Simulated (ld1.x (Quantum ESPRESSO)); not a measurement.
**PBE PAW dataset for Mn, scalar-relativistic all-electron reference.**

ld1.x (Quantum ESPRESSO) 7.5 was run on this input:

```
&input
   title='Mn', zed=25., rel=1, dft='PBE', iswitch=3,
   config='[Ar] 3d5 4s0 4p0',
   nld=3, rlderiv=2.95, eminld=-4.0, emaxld=5.0, deld=0.02
 /
 &inputp
   pseudotype=3, lpaw=.true., tm=.true., lloc=-2, rcloc=2.05,
   nlcc=.true., new_core_ps=.true., rcore=1.55,
   which_augfun='BESSEL', rmatch_augfun=1.30,
   file_pseudopw='Mn.UPF', file_wfcaegen='ae.wfc', file_wfcncgen='nc.wfc', file_beta='beta', file_chi='chi', file_wfcusgen='us.wfc'
 /
6
4S  1  0   0.00   0.00  1.85  2.30  0.0
4S  1  0   0.00   2.30  1.85  2.30  0.0
4P  2  1   0.00   0.00  2.00  2.70  0.0
4P  2  1   0.00   0.25  2.00  2.70  0.0
3D  3  2   5.00   0.00  1.55  1.75  0.0
3D  3  2   0.00  -0.70  1.55  1.75  0.0
 &test
   configts(1)='3d5 4s0 4p0'
 /
```

Command:

```bash
ld1.x < Mn.in > Mn.out
```

Resulting log (shortened: banner, matrices, multipoles, cross overlaps and the repeated all-electron block are left out):

```
Program LD1 v.7.5
     --------------------------- All-electron run ----------------------------

     Mn
     scalar relativistic calculation

     atomic number is 25.00
     dft =PBE   lsd =0 sic =0 latt =0  beta=0.20 tr2=1.0E-14
     Exchange-correlation= PBE
                           (   1   4   3   4   0   0   0)
     mesh =1187 r(mesh) = 100.09544 a.u. xmin = -7.00 dx = 0.01250
     1 Ry =  13.60569312 eV, c = 137.03599908

     n l     nl                  e(Ry)          e(Ha)          e(eV)
     1 0     1S 1( 2.00)      -473.8906      -236.9453     -6447.6104
     2 0     2S 1( 2.00)       -55.9732       -27.9866      -761.5538
     2 1     2P 1( 6.00)       -47.6148       -23.8074      -647.8325
     3 0     3S 1( 2.00)        -7.6219        -3.8110      -103.7016
     3 1     3P 1( 6.00)        -5.3235        -2.6617       -72.4293
     3 2     3D 1( 5.00)        -1.7873        -0.8937       -24.3180
     4 0     4S 1( 0.00)        -1.4286        -0.7143       -19.4372
     4 1     4P 1( 0.00)        -1.0211        -0.5106       -13.8934

     final scf error:  5.5E-15 reached in  26 iterations

     Etot =   -2314.829120 Ry,   -1157.414560 Ha,  -31494.854637 eV

     Ekin =    2340.434730 Ry,    1170.217365 Ha,   31843.236705 eV
     Encl =   -5496.060152 Ry,   -2748.030076 Ha,  -74777.707816 eV
     Eh   =     943.905242 Ry,     471.952621 Ha,   12842.485054 eV
     Exc  =    -103.108939 Ry,     -51.554469 Ha,   -1402.868580 eV

     normalization and overlap integrals

     s(1S/1S) =  1.000000  <r> =   0.0609  <r2> =    0.0050  r(max) =   0.0400
     s(2S/2S) =  1.000000  <r> =   0.2794  <r2> =    0.0922  r(max) =   0.2331
     s(2P/2P) =  1.000000  <r> =   0.2471  <r2> =    0.0751  r(max) =   0.1885
     s(3S/3S) =  1.000000  <r> =   0.8521  <r2> =    0.8380  r(max) =   0.7361
     s(3P/3P) =  1.000000  <r> =   0.9041  <r2> =    0.9633  r(max) =   0.7547
     s(3D/3D) =  1.000000  <r> =   1.1489  <r2> =    1.7076  r(max) =   0.7642
     s(4S/4S) =  1.000000  <r> =   2.5929  <r2> =    7.6133  r(max) =   2.2674
     s(4P/4P) =  1.000000  <r> =   3.0810  <r2> =   10.7833  r(max) =   2.6675

     ------------------------ End of All-electron run ------------------------

     --------------------- Generating PAW atomic setup --------------------

      Generating local potential from pseudized AE potential:
      Matching radius rcloc =   2.0500
      Enforcing V''(0)=0 (lloc=-2)

      Local pseudo, rcloc= 2.026 Estimated cut-off energy=     7.50 Ry

      Computing core charge for nlcc:

       r > 1.56 : true rho core
      Core charge pseudized with two Bessel functions
      Integrated core pseudo-charge :   6.56
      Wfc-us  4S rcutus= 2.296  Estimated cut-off energy=     8.47 Ry
      Wfc-us  4S rcutus= 2.296  Estimated cut-off energy=    16.62 Ry
      Wfc-us  4P rcutus= 2.667  Estimated cut-off energy=    10.50 Ry
      Wfc-us  4P rcutus= 2.667  Estimated cut-off energy=    13.43 Ry
      Wfc-us  3D rcutus= 1.744  Estimated cut-off energy=    38.45 Ry
      Wfc-us  3D rcutus= 1.744  Estimated cut-off energy=    62.06 Ry

     Required augmentation: BESSEL   radius:    1.300000
     Suggested rho cutoff for augmentation:  58.02 Ry

     Estimated PAW energy = -121.931618 Ryd

     ------------------- End of pseudopotential generation -------------------

     Computing logarithmic derivative in   2.96653
     Computing logarithmic derivative in   2.96653
     Computing the partial wave expansion
     R is outside the sphere for l=    0 j= 0.00
     R is outside the sphere for l=    0 j= 0.00
     R is outside the sphere for l=    1 j= 0.00
     R is outside the sphere for l=    1 j= 0.00
     R is outside the sphere for l=    2 j= 0.00
     R is outside the sphere for l=    2 j= 0.00

     ---------------------- Testing the pseudopotential ----------------------

     Mn
     scalar relativistic calculation

     atomic number is 25.00   valence charge is  7.00
     dft = SLA  PW   PBX  PBC   lsd =0 sic =0 latt =0  beta=0.20 tr2=1.0E-14
     mesh =1187 r(mesh) = 100.09544 xmin = -7.00 dx = 0.01250

     n l     nl             e AE (Ry)        e PS (Ry)    De AE-PS (Ry)
     3 2     3D   1( 5.00)       -1.78734       -1.78734        0.00000
     1 0     4S   1( 0.00)       -1.42860       -1.42861        0.00000
     2 1     4P   1( 0.00)       -1.02115       -1.02115        0.00000

     eps = 5.4E-15  iter =  3

     Etot =   -2314.829120 Ry,   -1157.414560 Ha,  -31494.854637 eV
     Etotps =  -121.931624 Ry,     -60.965812 Ha,   -1658.964255 eV

     Ekin =      64.473379 Ry,      32.236689 Ha,     877.205003 eV
     Encl =    -103.532728 Ry,     -51.766364 Ha,   -1408.634519 eV
     Ehrt =      20.236658 Ry,      10.118329 Ha,     275.333764 eV
     Ecxc =    -103.108933 Ry,     -51.554467 Ha,   -1402.868502 eV
     (Ecc =      -9.367546 Ry,      -4.683773 Ha,    -127.451954 eV)

     ---------------------- End of pseudopotential test ----------------------
```

Generation and configuration tests took about 2.7 s on one core of a shared server CPU.

Transferability test of the new file with ld1.x, input:

```
&input
   title='Mn', zed=25., rel=1, dft='PBE', iswitch=2,
   config='[Ar] 3d5 4s0 4p0'
 /
 &test
   file_pseudo='Mn.UPF', nconf=8,
   configts(1)='3d5 4s0 4p0',
   configts(2)='3d5 4s2 4p0',
   configts(3)='3d5 4s1 4p0',
   configts(4)='3d4 4s0 4p0',
   configts(5)='3d5 4s0 4p1',
   configts(6)='3d5 4s1.5 4p0',
   configts(7)='3d5 4s0 4p2',
   configts(8)='3d4 4s2 4p0'
 /
```

```bash
ld1.x < Mn.test.in > Mn.test.out
```

Pseudopotential blocks of its output, shortened (energy terms left out; the distinct warnings before each block abridged to one line each):

```
     ---------------------- Testing the pseudopotential ----------------------

     n l     nl             e AE (Ry)        e PS (Ry)    De AE-PS (Ry)
     3 2     3D   1( 5.00)       -1.78734       -1.78734        0.00000
     1 0     4S   1( 0.00)       -1.42860       -1.42861        0.00000
     2 1     4P   1( 0.00)       -1.02115       -1.02115        0.00000

     eps = 5.4E-15  iter =  3

     Etot =   -2314.829120 Ry,   -1157.414560 Ha,  -31494.854637 eV
     Etotps =  -121.931624 Ry,     -60.965812 Ha,   -1658.964255 eV

     ---------------------- End of pseudopotential test ----------------------

          ---------------------- Testing the pseudopotential ----------------------

     n l     nl             e AE (Ry)        e PS (Ry)    De AE-PS (Ry)
     3 2     3D   1( 5.00)       -0.49765       -0.49827        0.00061
     1 0     4S   1( 2.00)       -0.37535       -0.37509       -0.00026
     2 1     4P   1( 0.00)       -0.10072       -0.10076        0.00003

     eps = 2.4E-15  iter =  9

     Etot =   -2316.594182 Ry,   -1158.297091 Ha,  -31518.869530 eV
     Etotps =  -123.696380 Ry,     -61.848190 Ha,   -1682.974982 eV
     dEtot_ae =      -1.765062 Ry
     dEtot_ps =      -1.764756 Ry,   Delta E=      -0.000306 Ry

     ---------------------- End of pseudopotential test ----------------------

          ---------------------- Testing the pseudopotential ----------------------

     n l     nl             e AE (Ry)        e PS (Ry)    De AE-PS (Ry)
     3 2     3D   1( 5.00)       -1.09569       -1.09509       -0.00061
     1 0     4S   1( 1.00)       -0.87298       -0.87271       -0.00027
     2 1     4P   1( 0.00)       -0.52869       -0.52864       -0.00005

     eps = 5.0E-17  iter =  9

     Etot =   -2315.975618 Ry,   -1157.987809 Ha,  -31510.453542 eV
     Etotps =  -123.078037 Ry,     -61.539018 Ha,   -1674.561995 eV
     dEtot_ae =      -1.146498 Ry
     dEtot_ps =      -1.146413 Ry,   Delta E=      -0.000086 Ry

     ---------------------- End of pseudopotential test ----------------------

          Warning: n=3, l=2 expected 0 nodes, found 1
     ---------------------- Testing the pseudopotential ----------------------

     n l     nl             e AE (Ry)        e PS (Ry)    De AE-PS (Ry)
     3 2     3D   1( 4.00)       -3.02839       -3.08951        0.06112  !
     1 0     4S   1( 0.00)       -2.21721       -2.22868        0.01147  !
     2 1     4P   1( 0.00)       -1.72124       -1.73125        0.01002  !

     eps = 3.9E-15  iter =  9

     Etot =   -2312.438988 Ry,   -1156.219494 Ha,  -31462.335241 eV
     Etotps =  -119.515875 Ry,     -59.757937 Ha,   -1626.096317 eV
     dEtot_ae =       2.390131 Ry
     dEtot_ps =       2.415749 Ry,   Delta E=      -0.025617 Ry

     ---------------------- End of pseudopotential test ----------------------

          ---------------------- Testing the pseudopotential ----------------------

     n l     nl             e AE (Ry)        e PS (Ry)    De AE-PS (Ry)
     3 2     3D   1( 5.00)       -1.19349       -1.19311       -0.00038
     1 0     4S   1( 0.00)       -0.93310       -0.93298       -0.00012
     2 1     4P   1( 1.00)       -0.58061       -0.58061       -0.00000

     eps = 9.0E-15  iter =  9

     Etot =   -2315.627226 Ry,   -1157.813613 Ha,  -31505.713420 eV
     Etotps =  -122.729794 Ry,     -61.364897 Ha,   -1669.823913 eV
     dEtot_ae =      -0.798106 Ry
     dEtot_ps =      -0.798170 Ry,   Delta E=       0.000064 Ry

     ---------------------- End of pseudopotential test ----------------------

          ---------------------- Testing the pseudopotential ----------------------

     n l     nl             e AE (Ry)        e PS (Ry)    De AE-PS (Ry)
     3 2     3D   1( 5.00)       -0.78360       -0.78353       -0.00007
     1 0     4S   1( 1.50)       -0.61587       -0.61559       -0.00028
     2 1     4P   1( 0.00)       -0.30421       -0.30420       -0.00001

     eps = 6.1E-17  iter =  9

     Etot =   -2316.347180 Ry,   -1158.173590 Ha,  -31515.508893 eV
     Etotps =  -123.449491 Ry,     -61.724746 Ha,   -1679.615893 eV
     dEtot_ae =      -1.518060 Ry
     dEtot_ps =      -1.517867 Ry,   Delta E=      -0.000192 Ry

     ---------------------- End of pseudopotential test ----------------------

          ---------------------- Testing the pseudopotential ----------------------

     n l     nl             e AE (Ry)        e PS (Ry)    De AE-PS (Ry)
     3 2     3D   1( 5.00)       -0.71261       -0.71282        0.00021
     1 0     4S   1( 0.00)       -0.50652       -0.50638       -0.00013
     2 1     4P   1( 2.00)       -0.20048       -0.20049        0.00001

     eps = 7.4E-15  iter = 11

     Etot =   -2316.011362 Ry,   -1158.005681 Ha,  -31510.939855 eV
     Etotps =  -123.113964 Ry,     -61.556982 Ha,   -1675.050811 eV
     dEtot_ae =      -1.182242 Ry
     dEtot_ps =      -1.182340 Ry,   Delta E=       0.000098 Ry

     ---------------------- End of pseudopotential test ----------------------

          ---------------------- Testing the pseudopotential ----------------------

     n l     nl             e AE (Ry)        e PS (Ry)    De AE-PS (Ry)
     3 2     3D   1( 4.00)       -1.48633       -1.52048        0.03415  !
     1 0     4S   1( 2.00)       -0.99661       -0.99805        0.00145
     2 1     4P   1( 0.00)       -0.61290       -0.61376        0.00087

     eps = 1.2E-15  iter = 11

     Etot =   -2315.624946 Ry,   -1157.812473 Ha,  -31505.682401 eV
     Etotps =  -122.712986 Ry,     -61.356493 Ha,   -1669.595232 eV
     dEtot_ae =      -0.795826 Ry
     dEtot_ps =      -0.781362 Ry,   Delta E=      -0.014464 Ry

     ---------------------- End of pseudopotential test ----------------------
```
